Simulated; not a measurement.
Pu52+, 42 electrons, occupied as [Kr] 4d6 (the NIST ground configuration). Calculated with a radial shooting solver on a logarithmic mesh with Libxc functionals: Dirac Kohn-Sham, relativistic LDA (MacDonald-Vosko exchange, VWN5 correlation), spin-unpolarised, spherical densities, finite nucleus; open shells fill j = l - 1/2 first; Fermi nuclear charge, rms radius 5.8948 fm.

Radial electron density D(r) = 4 pi r^2 rho(r):

```
   r/bohr * D(r) (the largest magnitude, 182, reaches the edge; | marks zero)
0.0007654 |    *
 0.000863 |     *
 0.000973 |      *
 0.001088 |        *
 0.001227 |         *
 0.001384 |           *
  0.00156 |            *
 0.001759 |              *
 0.001983 |                *
 0.002236 |                   *
 0.002521 |                     *
 0.002842 |                        *
 0.003205 |                           *
 0.003585 |                              *
 0.004042 |                                 *
 0.004557 |                                   *
 0.005138 |                                      *
 0.005793 |                                        *
 0.006531 |                                          *
 0.007364 |                                           *
 0.008303 |                                           *
 0.009362 |                                           *
  0.01056 |                                          *
   0.0119 |                                         *
  0.01331 |                                        *
  0.01501 |                                       *
  0.01692 |                                      *
  0.01908 |                                      *
  0.02151 |                                        *
  0.02426 |                                          *
  0.02735 |                                              *
  0.03083 |                                                 *
  0.03477 |                                                    *
   0.0392 |                                                      *
  0.04384 |                                                      *
  0.04943 |                                                   *
  0.05574 |                                                *
  0.06284 |                                             *
  0.07085 |                                           *
  0.07989 |                                           *
  0.09007 |                                              *
   0.1016 |                                                 *
   0.1145 |                                                  *
   0.1291 |                                               *
   0.1456 |                                        *
   0.1628 |                                *
   0.1836 |                        *
    0.207 |                    *
   0.2334 |                    *
   0.2631 |                    *
   0.2967 |                    *
   0.3345 |                *
   0.3771 |           *
   0.4252 |      *
   0.4794 |  *
   0.5363 |*
   0.6046 *
   0.6817 *
   0.7686 *
   0.8667 *
   0.9771 *
```

D(r) has 4 maxima, at r = 0.00857, 0.0408, 0.112, 0.270 bohr, and minima at 0.0176, 0.0732, 0.224 bohr, inside which lie 2.08, 10.97, 29.38 electrons.

Timing: the run behind this took 0.09 s (wall time) on one thread (processor not recorded).
